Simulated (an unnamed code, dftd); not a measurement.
Species: AlSOH$_{5}$, charge 0, singlet. AlSOH5 (SMILES S.[OH][AlH2]).
B3LYP-D3(BJ)/def2-TZVP minimum from the unnamed code:
```xyz
8

Al     0.9504     0.6331     0.0204
H      1.5426     0.5542     1.4897
H      1.7551     0.0987    -1.2314
O     -0.2651     1.7989    -0.3379
H     -0.6386     2.3689     0.3352
S     -0.7378    -1.3781     0.1915
H     -1.1708    -1.2055    -1.0691
H      0.0816    -2.3887    -0.1493
```

Quantity: atomisation energy (electronic, to ground-state atoms), in kcal/mol. Open shells are spin-unrestricted; no spin-orbit coupling. CBS(X,Y): correlation extrapolated as X^-3, Hartree-Fock from the larger set. A bracket is a step between two methods taken in the basis named. The functionals are non-relativistic, so their misses hold any scalar relativity. Double hybrids freeze cores in their MP2 part. 'core' is core correlation in cc-pwCVTZ (1s frozen past Ne), 'X2C' scalar relativity in cc-pVTZ-DK, both at CCSD(T). For partners of very few electrons the exact lower level stands in for a higher one.

Compared with CCSD(T)/CBS(cc-pV(T+d)Z,cc-pV(Q+d)Z) + [CCSDT(Q) - CCSD(T)]/cc-pV(D+d)Z + core + X2C (unnamed code).

### Question
Rank these levels by how close they come to it, closest first: B2GP-PLYP-D3(BJ)/def2-TZVPD (unnamed code + dftd3); B3LYP/def2-TZVPD (unnamed code); PBE0-D3(BJ)/def2-TZVPD (unnamed code + dftd3).

### Answer
B3LYP/def2-TZVPD (550.3 kcal/mol, difference -11.7), B2GP-PLYP-D3(BJ)/def2-TZVPD (548.8 kcal/mol, difference -13.2), PBE0-D3(BJ)/def2-TZVPD (547.1 kcal/mol, difference -14.9)
